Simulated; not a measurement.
Trial structure: GeSe3, start arrangement: tetrahedron, atoms in the order Se-Ge-Se-Se.

```xyz
4

Se     0.0000     0.0000     1.4679
Ge     1.3951     0.0000    -0.4893
Se    -0.6975     1.2082    -0.4893
Se    -0.6975    -1.2082    -0.4893
```
Charge 0, spin multiplicity 1.

Level of theory: PBE-D3(BJ)/def2-TZVP, restricted.

After 10 energy evaluations the energy has fallen by 59.8 kcal/mol and the atoms rearrange to a network that is three-dimensional, 5 bonds (1 Ge with 3 neighbours, 2 Se with 2 neighbours, 1 Se with 3 neighbours). Against the start: No longer counted as bonds: Se3–Se4 (2.42 → 3.50 Å). The end point (Cs): minimum.

Final geometry:
Distances (Å): Se1–Ge2 2.469, Se1–Se3 2.388, Se1–Se4 2.388, Ge2–Se3 2.545, Ge2–Se4 2.545; angles (°): Ge2–Se1–Se3 63.2, Ge2–Se1–Se4 63.2, Se3–Se1–Se4 94.4, Se1–Ge2–Se3 56.9, Se1–Ge2–Se4 56.9, Se3–Ge2–Se4 87.0, Se1–Se3–Ge2 60.0, Se1–Se4–Ge2 60.0.

Another start of this set ends 1.95 kcal/mol lower at this level ([Ge]1[Se][Se][Se]1; C2v). The multiplicity was held at 1; other spin states were not compared, and one may lie lower. Bonds are judged by distance (1.2 times the sum of covalent radii, 1.32 for bridging hydrogen, 1.5 where pieces are held stiffly; atoms across a flat four-ring of two O, N, S or halogen bridges, and doubly bridged s-block atoms, are not joined).
